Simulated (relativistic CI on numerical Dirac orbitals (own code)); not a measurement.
## Calculated levels, Es²⁰⁺

Calculated at this level of theory: Dirac-Coulomb-Breit CI, KLI orbitals optimised for each configuration, a model potential for QED, unscaled Slater integrals (own radial code, finite nucleus).

Configuration list (outside the closed core [Kr] 4d10 4f14 5s2): 5p⁶5d¹⁰6s, 5p⁶5d¹⁰5f, 5p⁶5d¹⁰6p, 5p⁶5d¹⁰6d, 5p⁶5d⁹6s5f, 5p⁶5d¹⁰6f, 5p⁶5d⁹6s², 5p⁶5d¹⁰6g, 5p⁶5d¹⁰5g, 5p⁶5d¹⁰7s, 5p⁶5d⁹6s5g, 5p⁶5d⁹6s6p, 5p⁵5d¹⁰6s5f, 5p⁶5d¹⁰7p, 5p⁶5d¹⁰7d, 5p⁶5d⁹6s6d, 5p⁶5d¹⁰8s, 5p⁶5d¹⁰8p, 5p⁵5d¹⁰6s5g. Double excitations out of closed p, d and f shells are left out; levels of such configurations are missing from the list, as are those of other unlisted configurations, and high levels can miss mixing partners.

The lowest level is 5p⁶5d¹⁰6s ²S1/2, with 100 % of that term; Hund's rules for 5p⁶5d¹⁰6s give ²S with J = 1/2, in agreement.

```tsv
No.	Configuration	Term	J	E (eV)	%	Next component (%)	Lifetime (s)
1	5p⁶5d¹⁰6s	²S	1/2	0.000	100		
2	5p⁶5d¹⁰5f	²F°	5/2	17.422	100		2.44e+03
3	5p⁶5d¹⁰5f	²F°	7/2	20.381	100		6.38e-03
4	5p⁶5d¹⁰6p	²P°	1/2	32.079	99	1 5p⁶5d⁹6s5f ²P°	1.01e-10
5	5p⁶5d¹⁰6p	²P°	3/2	63.908	99	1 5p⁶5d⁹6s5f ²P°	1.36e-11
6	5p⁶5d¹⁰6d	²D	3/2	113.833	100		2.87e-12
7	5p⁶5d¹⁰6d	²D	5/2	119.237	99	1 5p⁶5d⁹6s² ²D	4.60e-12
8	5p⁶5d⁹6s²	²D	5/2	126.905	99	1 5p⁶5d¹⁰6d ²D	3.49e-10
9	5p⁶5d⁹6s5f	⁴P°	1/2	135.341	92	5 ²P°	7.34e-09
10	5p⁶5d⁹6s5f	⁴P°	3/2	136.892	77	15 ⁴D°	1.05e-09
11	5p⁶5d⁹6s5f	²P°	1/2	138.521	77	21 ⁴D°	1.80e-09
12	5p⁶5d⁹6s5f	⁴D°	5/2	139.504	43	40 ⁴P°	1.14e-06
13	5p⁶5d⁹6s5f	⁴H°	11/2	139.761	61	35 ²H°	3.78e-06
14	5p⁶5d⁹6s5f	²H°	9/2	140.191	48	45 ⁴H°	2.03e-07
15	5p⁶5d⁹6s5f	²D°	3/2	140.867	27	26 ²P°	1.76e-09
16	5p⁶5d⁹6s5f	⁴H°	13/2	140.988	100		5.44e-02
17	5p⁶5d⁹6s5f	⁴F°	7/2	141.359	52	24 ⁴D°	7.11e-07
18	5p⁶5d⁹6s5f	⁴F°	5/2	142.066	41	26 ²D°	2.19e-07
19	5p⁶5d⁹6s²	²D	3/2	142.304	100		5.09e-09
20	5p⁶5d⁹6s5f	⁴G°	9/2	142.358	39	29 ⁴F°	4.73e-07
21	5p⁶5d⁹6s5f	²G°	7/2	142.859	44	20 ⁴H°	1.42e-07
22	5p⁶5d⁹6s5f	²D°	3/2	143.087	50	29 ²P°	9.35e-09
23	5p⁶5d⁹6s5f	²H°	11/2	143.243	87	13 ⁴H°	1.74e-07
24	5p⁶5d⁹6s5f	²D°	5/2	143.453	45	42 ²F°	1.47e-07
25	5p⁶5d⁹6s5f	⁴F°	9/2	144.536	52	39 ²G°	5.03e-07
26	5p⁶5d⁹6s5f	⁴G°	11/2	145.383	80	19 ²H°	7.73e-07
27	5p⁶5d⁹6s5f	²F°	7/2	145.847	53	24 ²G°	1.22e-07
28	5p⁶5d⁹6s5f	²F°	7/2	146.781	52	30 ⁴D°	3.44e-07
29	5p⁶5d⁹6s5f	²G°	9/2	147.124	64	21 ²H°	1.73e-07
30	5p⁶5d⁹6s5f	²F°	5/2	147.342	40	36 ²D°	1.12e-07
31	5p⁶5d⁹6s5f	⁴D°	1/2	148.793	74	20 ²P°	7.88e-12
32	5p⁶5d⁹6s5f	⁴D°	3/2	149.504	43	38 ²D°	8.28e-12
33	5p⁶5d¹⁰5g	²G	9/2	153.107	100		1.32e-12
34	5p⁶5d¹⁰5g	²G	7/2	153.142	100		1.26e-12
35	5p⁶5d⁹6s6p	⁴P°	5/2	154.328	36	28 ⁴D°	4.36e-09
36	5p⁶5d⁹6s5f	⁴H°	7/2	154.434	75	20 ²G°	3.89e-07
37	5p⁶5d⁹6s5f	²H°	9/2	155.507	41	39 ⁴H°	1.24e-07
38	5p⁶5d⁹6s5f	²D°	5/2	155.892	47	27 ⁴P°	3.10e-08
39	5p⁶5d⁹6s5f	²D°	3/2	155.893	46	39 ⁴F°	6.64e-09
40	5p⁶5d⁹6s6p	⁴F°	7/2	157.360	39	34 ²F°	2.00e-10
41	5p⁶5d⁹6s5f	⁴D°	5/2	157.443	33	29 ⁴F°	4.52e-09
42	5p⁶5d⁹6s6p	²F°	5/2	157.648	39	19 ⁴P°	2.60e-10
43	5p⁶5d⁹6s5f	²D°	3/2	157.877	19	16 5p⁶5d⁹6s6p ²P°	1.57e-10
44	5p⁶5d⁹6s5f	²P°	3/2	158.568	18	17 5p⁶5d⁹6s6p ²P°	3.00e-10
45	5p⁶5d⁹6s5f	⁴G°	5/2	158.938	60	33 ²F°	6.76e-09
46	5p⁶5d⁹6s5f	²H°	11/2	158.953	59	26 ⁴H°	1.16e-07
47	5p⁶5d⁹6s5f	⁴G°	7/2	159.407	45	25 ²G°	6.54e-09
48	5p⁶5d⁹6s5f	²H°	9/2	159.484	62	13 ⁴H°	1.44e-06
49	5p⁶5d⁹6s5f	²F°	7/2	160.891	55	25 ⁴D°	1.67e-08
50	5p⁶5d⁹6s5f	²G°	9/2	161.231	52	25 ⁴G°	9.54e-08
51	5p⁶5d⁹6s5f	²F°	5/2	161.865	56	33 ²D°	1.40e-08
52	5p⁶5d⁹6s5f	²G°	7/2	162.140	67	24 ²F°	1.01e-07
53	5p⁶5d¹⁰7s	²S	1/2	162.617	100		2.56e-12
54	5p⁶5d⁹6s6p	⁴F°	3/2	170.105	64	16 ²D°	3.70e-10
55	5p⁶5d⁹6s6p	²P°	3/2	173.101	28	19 ²D°	2.31e-10
56	5p⁶5d⁹6s6p	²F°	5/2	173.246	38	36 ⁴F°	1.44e-10
57	5p⁶5d⁹6s6p	⁴D°	1/2	173.274	52	32 ²P°	5.73e-11
58	5p⁶5d¹⁰7p	²P°	1/2	177.971	89	7 5p⁶5d⁹6s5f ²P°	8.80e-13
59	5p⁶5d¹⁰6f	²F°	5/2	178.028	99		5.00e-12
60	5p⁶5d¹⁰6f	²F°	7/2	179.299	100		5.66e-12
61	5p⁶5d⁹6s5f	²P°	3/2	185.605	69	17 5p⁶5d¹⁰7p ²P°	1.83e-13
62	5p⁶5d⁹6s6p	⁴F°	9/2	186.517	100		2.53e-06
63	5p⁶5d⁹6s6p	²P°	1/2	187.972	39	35 5p⁶5d⁹6s5f ²P°	7.79e-13
64	5p⁶5d⁹6s6p	²D°	5/2	188.361	42	29 ⁴P°	2.73e-10
65	5p⁶5d⁹6s6p	²P°	3/2	188.515	34	31 ²D°	9.31e-13
66	5p⁶5d⁹6s6p	⁴D°	7/2	188.657	62	28 ²F°	1.97e-09
67	5p⁶5d⁹6s5f	²P°	1/2	189.752	48	42 5p⁶5d⁹6s6p ²P°	1.51e-13
68	5p⁶5d⁹6s6p	²P°	3/2	193.709	67	18 ²D°	2.84e-12
69	5p⁶5d⁹6s6p	²F°	7/2	193.929	78	14 ⁴F°	5.57e-12
70	5p⁶5d⁹6s6p	²D°	5/2	195.340	72	18 ²F°	5.31e-12
```

Energies count from the lowest computed level; ° marks odd parity; lifetimes are radiative, by E1, M1, E2, M2, E3 decay to levels of this space only.

The mean weight of the leading LS term, summed over parents, in these 70 levels is 64 %, and that of the leading jj configuration (from the same eigenvectors) 87 %, so jj coupling describes them better and the LS labels are nominal.

At this charge transitions that keep the count of f electrons are usually good to a few per cent. Levels that differ in their count of f electrons can be misplaced by several ten thousand cm⁻¹, since the correlation energy of f electrons is missing or only estimated; rates across such gaps can be off by orders of magnitude.

LS names give the leading component of a level, which can be under half, so a name can repeat, a term be missing and a line seem to break the LS rules.

Cost: the run behind this needed 1.7 s (wall time) on one thread of Arm Neoverse V2. The host was shared with other jobs, which can slow a run.
